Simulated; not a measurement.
Reactions of CH5BF2OSi, SMILES `BOC[SiH](F)F`.

Program: an electronic-structure code. Geometries: PBE0-D4/def2-TZVP. ΔE: electronic, gas phase. CCSD(T)/CBS adds triple-zeta CCSD(T) − MP2 to the extrapolated MP2 energy (def2 sets, frozen cores). This one scheme is used for every species. Functionals use def2-TZVPP. B3LYP here is the variant with VWN-RPA as its local correlation; programs differ in this. For Ge outer-core shells are correlated without core-valence functions, which leaves a few kJ/mol of doubt a bond. Scalar relativity is left out up to krypton. One conformer a species, not always the lowest.

```
                                                            reaction  CCSD(T)/CBS(def2) (kcal/mol)
                       `BOC[SiH](F)F` + `BN` → `BN[SiH](F)F` + `BOC`                             ?
           `BOC[SiH](F)F` + `O[SiH2]F` → `F[SiH2]O[SiH](F)F` + `BOC`                         -36.5
       `BOC[SiH](F)F` + `CN[SiH2]N` → `BN(C)[SiH2]N` + `OC[SiH](F)F`                             ?
         `BOC[SiH](F)F` + `S[SiH2]Cl` → `F[SiH](F)S[SiH2]Cl` + `BOC`                             ?
                           `BOC[SiH](F)F` + H₂ → `C[SiH](F)F` + `BO`                         -33.2
                     `BOC[SiH](F)F` + `NCS` → `BNCS` + `OC[SiH](F)F`                          -1.9
       `BOC[SiH](F)F` + `CN[SiH2]F` → `BN(C)[SiH2]F` + `OC[SiH](F)F`                           3.1
`BOC[SiH](F)F` + `[CH3][AlH][OH]` → `[CH3][AlH][O][SiH](F)F` + `BOC`                         -39.8
                                   `BOC[SiH](F)F` → `F[Si]F` + `BOC`                          31.0
      `BOC[SiH](F)F` + `[NH2][GeH3]` → `F[SiH](F)[NH][GeH3]` + `BOC`                         -25.2
```

Question: Fill in the missing values. (An estimate is asked.)

Answer: Computed: `BOC[SiH](F)F` + `BN` → `BN[SiH](F)F` + `BOC`: -19.0 kcal/mol; `BOC[SiH](F)F` + `CN[SiH2]N` → `BN(C)[SiH2]N` + `OC[SiH](F)F`: +1.6 kcal/mol; `BOC[SiH](F)F` + `S[SiH2]Cl` → `F[SiH](F)S[SiH2]Cl` + `BOC`: -19.2 kcal/mol.

Largest T1 diagnostic: 0.015, for `F[Si]F`.

Wall times of runs on species here (2 to 14 atoms): PBE0-D4/def2-TZVPP single point (23 runs), 0.05 to 4.7 s each on 2 to 4 threads; PBE0-D4/def2-TZVP relaxation (23 runs), 0.15 s to 2.3 min each on 2 to 4 threads; CCSD(T)/def2-TZVPP single point (23 runs), 0.1 s to 4.6 min each on 2 to 4 threads, plus one NVIDIA H100 GPU for 2 of the runs; PBE0-D4/def2-TZVP vibrational analysis (17 runs), 0.15 s to 3.2 min each on 2 to 4 threads. They ran on various AMD EPYC, Arm Neoverse and Intel Xeon processors (where recorded). Some hosts and some GPUs were shared, and the program was a development build.
